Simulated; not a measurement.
Reaction (ligand exchange at a Zn–C bond): `N[CH2][Zn][F]` + CH₃SH → `C[S][Zn][F]` + CH₃NH₂

Calculated with an electronic-structure code (gas phase, PBE0-D4/def2-TZVP geometries, no zero-point term in ΔE). CCSD(T)/CBS is the MP2 limit (def2-TZVPP, def2-QZVPP) plus CCSD(T) − MP2 in def2-TZVPP, frozen cores. This one scheme is used for every species. DFT in def2-TZVPP. B3LYP here is the variant with VWN-RPA as its local correlation; programs differ in this. Scalar relativity is left out up to krypton. One conformer a species, not always the lowest.

Task: Is it downhill or uphill in electronic energy at CCSD(T)/CBS, and by how much? (An estimate is asked.)

Result: the program gave: Downhill: ΔE = -105.6 kJ/mol.

Task: What do these levels give: r2SCAN-D4, B3LYP-D4, PBE, r2SCAN, B3LYP, HF/def2-TZVPP, SCS-MP2/def2-TZVPP, HF/def2-QZVPP, SCS-MP2/def2-QZVPP, HF/CBS(def2), MP2/CBS(def2), CCSD/CBS(def2)? (Best estimate.)

Result: Computed: r2SCAN-D4 -102.1, B3LYP-D4 -99.8, PBE -94.7, r2SCAN -102.1, B3LYP -99.2, HF/def2-TZVPP -121.9, SCS-MP2/def2-TZVPP -99.4, HF/def2-QZVPP -124.2, SCS-MP2/def2-QZVPP -104.5, HF/CBS(def2) -124.5, MP2/CBS(def2) -105.9, CCSD/CBS(def2) -107.4 kJ/mol.

Largest T1 diagnostic among the species: 0.015.

From PBE to PBE0 (25 % exact exchange), in def2-TZVPP and without D4, ΔE moves by −6.9 kJ/mol. In def2-TZVPP, CCSD(T) changes the Hartree–Fock value by +23.8 kJ/mol (the triples alone add +1.8 kJ/mol) and MP2 by +23.5 kJ/mol.

Wall times of runs on species here (6 to 8 atoms): PBE0-D4/def2-TZVPP single point (4 runs), 0.35 to 2.3 s each; r2SCAN-D4/def2-TZVPP single point (4 runs), 0.65 to 3.7 s each; PBE0-D4/def2-TZVP relaxation (4 runs), 2.7 to 31 s each; PBE0-D4/def2-TZVP vibrational analysis (3 runs), 7.5 to 71 s each. They ran on 2 to 4 threads of various Arm Neoverse and Intel Xeon processors (where recorded). Some hosts were shared, and the program was a development build.
